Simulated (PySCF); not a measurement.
The same groups moved round the core (azulene hydroxy+boryl). Gas-phase values, no solvent. One relaxed conformer stands for each flexible species; it need not be the lowest. Strings in code marks are SMILES.

Calculation: ωB97X-D3(BJ)/def2-TZVP // PBE0-D3(BJ)/def2-SVP (PySCF 2.14.0). All candidates: neutral, multiplicity 1. Delta-SCF ions had no search for a lower state. Excitations are Tamm–Dancoff values on a coarser integration grid. The basis has no diffuse functions, so Rydberg states are missing or too high.

The T1 excitation (TDA) comes out as 2.02 eV and the S1 excitation (TDA) is 2.60 eV. The vertical electron affinity (Delta-SCF) comes out as 1.01 eV.

**Question.** Name which member has these values.
A. `Bc1cc(O)ccc2cccc1-2`
B. `Bc1ccc2cccc(O)cc1-2`
C. `Bc1cc(O)cc2cccc-2c1`
D. `Bc1ccc2cccc-2cc1O`

**Answer.** B, `Bc1ccc2cccc(O)cc1-2`. The others give `Bc1ccc2cccc-2cc1O`: 1.31 eV, 2.02 eV, 1.46 eV; `Bc1cc(O)cc2cccc-2c1`: 1.74 eV, 2.42 eV, 1.14 eV; `Bc1cc(O)ccc2cccc1-2`: 1.78 eV, 2.24 eV, 1.27 eV
